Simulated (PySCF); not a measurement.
Correlation energy of Fr⁸⁵⁺ (francium, charge +85)

1s2, closed-shell 1S. All numbers are calculated (PySCF 2.14, no relativity, point nucleus, in an even-tempered Gaussian basis (13 s from 300 bohr⁻², ratio 2.5; 6 p from 450 bohr⁻², ratio 2.7; 3 d from 1400 bohr⁻², ratio 2.7; 3 f from 2000 bohr⁻², ratio 2.7)). Frozen: nothing; 2 electrons correlated; the 9 highest virtual orbitals of each spin left out.

With two correlated electrons CCSD is exact within the correlated space (frozen core and kept virtual orbitals).

```csv
level,correlation energy (mhartree)
CCSD,-45.32
```

Diagnostics: T1 = 2.8e-07, D1 = 0.0000, largest double amplitude 0.000.

**Question.** Is a single reference adequate?

**Answer.** Yes, within this model without spin-orbit coupling: T1 lies below 0.03 and no double amplitude reaches 0.07.

At this charge a non-relativistic calculation is a model, useful for the Z dependence of the correlation energy.
